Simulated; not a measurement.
Input (wB97X-V/def2-TZVP):

Input:
```yaml
crystal:
  periodic: [false, false, false]
  atoms:
    - {symbol: Cs, position_ang: [-0.00000000, -0.00000000, -0.33804873]}
    - {symbol: F, position_ang: [0.00000000, 0.00000000, 2.06585338]}
basis:
  gaussian:
    orbitals: def2-TZVP
hamiltonian:
  xc: {name: wB97X-V}
relax: {f_tol: 0.003, max_steps: 100}
```

Output:

```
Functional definition: wB97X-V
integrals: 0.06 GiB planned
474 factors; their error is unknown
integrals: 0.09 GiB planned
184 factors; integrals over basis functions are off by at most 2.9e-5 eV
mean field: 0.27 GiB planned
mean field evaluation 1: about -3262.3695 eV, gradient 5.0e1 eV
mean field evaluation 2: about -3253.6237 eV, gradient 9.3e1 eV
mean field evaluation 4: about -3266.6591 eV, gradient 8.7e-1 eV
mean field evaluation 8: about -3266.6704 eV, gradient 3.7e-2 eV
mean field evaluation 16: about -3266.6704 eV, gradient 1.8e-5 eV
mean field -3266.67044302 eV, -120.0479245523 hartree, gradient 1.8e-5 eV, S^2 0.000000; 0 other end points of the search recorded, 0 dependent functions left out
the calculation of the forces begins
reference -3266.67043937 eV, -120.0479244180 hartree; 9, 9 occupied and 51, 51 virtual orbitals, 474 factors
relax step   1: F+E_penalty+E_count = -3266.67044302 eV  Δ(F+E_penalty+E_count) = +0.000e0 eV  max|allowed force component| = 1.911e-2 eV/Å  Δτ_max = 0.0000 Å  (26 SCF iters, accepted)
these checks for a lower state are left out or cut short: starts, cluster_reference, orbital_swaps, neighbouring_geometries, increment
integrals: 0.06 GiB planned
474 factors; their error is unknown
integrals: 0.09 GiB planned
184 factors; integrals over basis functions are off by at most 2.9e-5 eV
mean field: 0.27 GiB planned
mean field -3266.67043251 eV, -120.0479241661 hartree, gradient 5.3e-5 eV, S^2 0.000000; 0 other end points of the search recorded, 0 dependent functions left out
the calculation of the forces begins
reference -3266.67042885 eV, -120.0479240315 hartree; 9, 9 occupied and 51, 51 virtual orbitals, 474 factors
relax step   2: F+E_penalty+E_count = -3266.67043251 eV  Δ(F+E_penalty+E_count) = +1.051e-5 eV  max|allowed force component| = 2.310e-2 eV/Å  Δτ_max = 0.0027 Å  (28 SCF iters, rejected (line search))
these checks for a lower state are left out or cut short: starts, cluster_reference, orbital_swaps, neighbouring_geometries, increment
integrals: 0.06 GiB planned
474 factors; their error is unknown
integrals: 0.09 GiB planned
184 factors; integrals over basis functions are off by at most 2.9e-5 eV
mean field: 0.27 GiB planned
mean field -3266.67046694 eV, -120.0479254312 hartree, gradient 6.4e-5 eV, S^2 0.000000; 0 other end points of the search recorded, 0 dependent functions left out
the calculation of the forces begins
reference -3266.67046328 eV, -120.0479252967 hartree; 9, 9 occupied and 51, 51 virtual orbitals, 474 factors
relax step   3: F+E_penalty+E_count = -3266.67046694 eV  Δ(F+E_penalty+E_count) = -2.391e-5 eV  max|allowed force component| = 1.376e-4 eV/Å  Δτ_max = 0.0013 Å  (21 SCF iters, accepted)
integrals: 0.06 GiB planned
474 factors; their error is unknown
integrals: 0.09 GiB planned
184 factors; integrals over basis functions are off by at most 2.9e-5 eV
mean field: 0.27 GiB planned
mean field evaluation 32: about -3266.6440 eV, gradient 2.1e0 eV
mean field -3266.67046694 eV, -120.0479254312 hartree, gradient 6.4e-5 eV, S^2 0.000000; 1 other end points of the search recorded, 0 dependent functions left out
the calculation of the forces begins
reference -3266.67046328 eV, -120.0479252967 hartree; 9, 9 occupied and 51, 51 virtual orbitals, 474 factors
Total energy: -3266.67046328 eV, -120.0479252967 hartree
Atom 0 at     0.000000    -0.000000    -0.336791 Å, force    -0.000000    -0.000000    -0.000138 eV/Å
Atom 1 at    -0.000000     0.000000     2.064596 Å, force    -0.000000    -0.000000     0.000138 eV/Å
Dipole moment:     0.000000    -0.000000    -1.719133 e Å
```
